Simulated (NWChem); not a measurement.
```json
[
 {"": "A", "SMILES": "[SiH3][Ge][I]", "formula": "GeSiH3I, singlet", "geometry optimised at": "PBE0/def2-SVP"},
 {"": "B", "SMILES": "[CH3][In]([F])[NH2]", "formula": "CH5FInN", "geometry optimised at": "PBE0/def2-SVP"},
 {"": "C", "SMILES": "[OH][Al]([OH])[I]", "formula": "AlH2O2I", "geometry optimised at": "PBE0/def2-SVP"},
 {"": "D", "SMILES": "[SiH3][Ge][Cl]", "formula": "GeSiH3Cl, singlet", "geometry optimised at": "PBE0/def2-SVP"}
]
```

Q: Rank by vertical ionisation energy (ΔSCF), lowest first, as NWChem gives it at PBE/def2-SVP; def2 core potentials past Kr. Flexible species stand in one conformer each, which need not be the lowest.

A: A (8.17 eV), D (8.43 eV), B (9.10 eV), C (9.72 eV)
